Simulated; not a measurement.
Energy profile

The step: SiH₃Cl ([SiH3][Cl]) + C₂H₇N (CNC) → C₂H₈ClNSi (CN(C)[SiH2]Cl) + H₂; bonds formed: Si1–N7, H2–H6; bonds broken: Si1–H2, H6–N7 (atoms numbered as in the saddle structure below).

| atom | x (Å) | y (Å) | z (Å) |
| --- | --- | --- | --- |
| Si1 | -0.9543 | 0.7070 | -0.9736 |
| H2 | -0.5763 | 2.0397 | 0.2635 |
| H3 | -0.9923 | -0.5108 | -1.8523 |
| H4 | -2.3539 | 0.8614 | -0.5166 |
| Cl5 | -0.2145 | 2.0244 | -2.3976 |
| H6 | -0.2097 | 1.1355 | 0.7250 |
| N7 | 0.0894 | -0.0342 | 0.3746 |
| C8 | 1.5149 | -0.0454 | 0.0704 |
| C9 | -0.3940 | -1.2739 | 0.9628 |
| H10 | 2.0849 | -0.3182 | 0.9624 |
| H11 | 1.8212 | 0.9538 | -0.2504 |
| H12 | 1.7484 | -0.7546 | -0.7301 |
| H13 | 0.1972 | -1.5229 | 1.8476 |
| H14 | -1.4364 | -1.1585 | 1.2634 |
| H15 | -0.3247 | -2.1030 | 0.2510 |

Electronic energies by CCSD(T) at an estimated basis limit (MP2 extrapolated from triple and quadruple zeta, plus CCSD(T) − MP2 in triple zeta), on PBE0-D4/def2-TZVP structures; C₂H₁₀ClNSi, singlet; no counterpoise correction. Basis: def2-TZVPP and def2-QZVPP; cores frozen in the correlated methods. Extrapolation: Hartree–Fock as exp(−7.88 √X), correlation as X^−2.97.

Task: Give the profile in eV, counted from the separated reactants. (An estimate is asked for; the value comes from the calculation.)

Result: Computed:
```json
{"point": "separated: SiH₃Cl (linked as [SiH3][Cl]; Si1, H2, H3, H4, Cl5; singlet) + C₂H₇N (linked as [CH3][NH][CH3]; H6, N7, C8, C9, H10, H11, H12, H13, H14, H15; singlet)", "eV": "0.000"}
{"point": "start structure", "eV": "-0.481"}
{"point": "saddle", "eV": "1.548"}
{"point": "end structure", "eV": "-0.567"}
{"point": "separated: C₂H₈ClNSi (linked as [CH3][N]([CH3])[SiH2][Cl]; Si1, H3, H4, Cl5, N7, C8, C9, H10, H11, H12, H13, H14, H15; singlet) + H₂ (H2, H6; singlet)", "eV": "-0.532"}
```

T1 diagnostic: at most 0.011.

For scale, one of the runs: CCSD(T)/def2-TZVPP, 317 basis functions, launched by `dft run in.yaml --threads 8 --pin off --events-out ev --progress --plain --max-ram 19148MiB`. Time: 3.6 min of wall clock on 8 CPU threads of an Arm Neoverse V2; the host was shared. Peak host memory: 12 GiB.
